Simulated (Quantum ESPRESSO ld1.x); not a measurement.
Ac3+, 86 electrons, occupied as [Rn]. All-electron calculation, Dirac Kohn-Sham, revPBE, spin-unpolarised, spherical densities, point nucleus. Program: ld1.x of Quantum ESPRESSO 7.5.

Normalised radial functions P(r) = r R(r) (large component), r in bohr:

r           5p1/2    5p3/2    6p3/2
0.002128   0.0434   0.0102   0.0041
0.002861   0.0590   0.0172   0.0069
0.003846   0.0808   0.0288   0.0116
0.005171   0.1113   0.0474   0.0191
0.006953   0.1529   0.0764   0.0308
0.009348   0.2072   0.1195   0.0482
0.01257    0.2728   0.1794   0.0723
0.0169     0.3410   0.2539   0.1023
0.02272    0.3899   0.3300   0.1329
0.03054    0.3803   0.3755   0.1511
0.04106    0.2618   0.3374   0.1354
0.05521    0.0057   0.1611   0.0639
0.07423   -0.3302  -0.1501  -0.0617
0.0998    -0.5472  -0.4555  -0.1838
0.1342    -0.3814  -0.4808  -0.1907
0.1804     0.2050  -0.0468  -0.0113
0.2425     0.7494   0.5746   0.2361
0.3235     0.5948   0.7129   0.2697
0.4349    -0.3296   0.0296  -0.0379
0.5847    -1.2236  -0.9428  -0.4000
0.7861    -1.3226  -1.3216  -0.3548
1.057     -0.7823  -0.9434   0.1593
1.421     -0.2665  -0.3909   0.6982
1.91      -0.0496  -0.0919   0.8382
2.569     -0.0044  -0.0109   0.5774
3.453     -0.0001  -0.0005   0.2424
4.643     0.0000  0.0000   0.0583
6.242     0.0000  0.0000   0.0066

5p1/2: eigenvalue -228.14 eV, 3 radial nodes at r = 0.0555, 0.165, 0.397 bohr, <r> = 0.748 bohr, 90 % of the charge inside 1.07 bohr. 5p3/2: eigenvalue -185.51 eV, 3 radial nodes at r = 0.0651, 0.184, 0.439 bohr, <r> = 0.828 bohr, 90 % of the charge inside 1.18 bohr. 6p3/2: eigenvalue -39.288 eV, 4 radial nodes at r = 0.0649, 0.183, 0.423, 0.978 bohr, <r> = 1.98 bohr, 90 % of the charge inside 2.83 bohr.

The calculation behind this took 2 s of wall time on one thread (processor not recorded).
